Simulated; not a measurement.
Values are calculated unless marked as measured or tabulated.
All-electron atom: Al III in [Ne] 3s1 (the NIST ground configuration). Level of theory: Dirac Kohn-Sham, LDA (Slater exchange, Perdew-Wang correlation), spin-unpolarised, spherical densities, point nucleus; speed of light set to 13703.6 atomic units (100 times the physical value, a model run) (a radial shooting solver on a logarithmic mesh with Libxc functionals).

Unscreened Slater integrals over Kohn-Sham orbitals (hartree). Large and small components are both included.

F0(3s1/2,3s1/2): 0.40932
F0(3s1/2,2p3/2): 0.54214
G1(3s1/2,2p3/2): 0.040356
F0(3s1/2,2p1/2): 0.54214
G1(3s1/2,2p1/2): 0.040356
F0(3s1/2,2s1/2): 0.53933
G0(3s1/2,2s1/2): 0.031874
F0(2p3/2,2p3/2): 1.5325
F2(2p3/2,2p3/2): 0.69777
F0(2p3/2,2p1/2): 1.5325
G2(2p3/2,2p1/2): 0.69777
F0(2p3/2,2s1/2): 1.4774
G1(2p3/2,2s1/2): 0.88289
F0(2p1/2,2p1/2): 1.5325
F0(2p1/2,2s1/2): 1.4774
G1(2p1/2,2s1/2): 0.88289
F0(2s1/2,2s1/2): 1.4430

Run time: the run behind this needed 0.06 s on one thread (processor not recorded).
